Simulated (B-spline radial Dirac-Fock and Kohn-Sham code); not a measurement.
## Two-hole binding energies of Fr⁷⁺

System: the Fr⁷⁺ ion, configuration [Xe] 4f14 5d10 6s2.

Input file task.json (cfg lists n, l and occupation; rrms is the nuclear radius in fm):

```json
{"items": [{
  "Z": 87,
  "q": 7,
  "cfg": [[1, 0, 2], [2, 0, 2], [2, 1, 6], [3, 0, 2], [3, 1, 6], [3, 2, 10], [4, 0, 2], [4, 1, 6], [4, 2, 10], [4, 3, 14], [5, 0, 2], [5, 1, 6], [5, 2, 10], [6, 0, 2]],
  "A": 223,
  "rrms": 5.6951,
  "do": ["binding", "quiet", "double"]
}]}
```

Run with: `python xray_run.py task.json out`

Method: multi-electron Dirac-Fock with separately optimised hole states, Breit and Lamb-shift corrections added in first order. Computed with a radial B-spline solver. U is the two-hole binding energy less the two single-hole energies, the effective repulsion of the holes after relaxation. Each two-hole energy is an average over J within one jj subconfiguration.

| holes | E(a) (eV) | E(b) (eV) | E(ab) (eV) | U (eV) |
| --- | --- | --- | --- | --- |
| 1s⁻² | 101219.7 | 101219.7 | 204271.2 | 1831.7 |
| 1s⁻¹ 2p3/2⁻¹ | 101219.7 | 15119.6 | ? | ? |
| 2s⁻² | 18734.7 | 18734.7 | 37764.3 | 294.8 |
| 2p1/2⁻¹ 2p3/2⁻¹ | 17995.0 | 15119.6 | 33428.6 | 314.0 |
| 2s⁻¹ 3p1/2⁻¹ | 18734.7 | 4415.9 | 23281.4 | 130.7 |
| 2p1/2⁻¹ 3s⁻¹ | 17995.0 | 4748.4 | 22868.2 | 124.8 |
| 2p1/2⁻¹ 3d3/2⁻¹ | 17995.0 | 3225.7 | 21351.5 | 130.8 |
| 2p3/2⁻¹ 3p1/2⁻¹ | 15119.6 | 4415.9 | 19667.7 | 132.1 |
| 2p3/2⁻¹ 3d3/2⁻¹ | 15119.6 | 3225.7 | 18479.0 | 133.7 |
| 3p1/2⁻¹ 3p3/2⁻¹ | 4415.9 | 3757.3 | 8259.6 | 86.4 |
| 4d3/2⁻² | 696.5 | 696.5 | 1433.8 | 40.9 |
| 4d5/2⁻² | 665.2 | 665.2 | 1370.8 | 40.3 |
| 5p1/2⁻¹ 5p3/2⁻¹ | 271.9 | 236.0 | 531.4 | 23.5 |
| 5d3/2⁻¹ 5d5/2⁻¹ | 151.2 | 146.1 | 318.2 | 21.0 |

Question: Give the missing two-hole energy and U.

Answer: E(ab) = 116761.2 eV and U = 421.8 eV.

Run: 78 s of CPU time on 1 thread of Intel(R) Xeon(R) Platinum 8488C (shared host), peak memory 0.60 GiB.
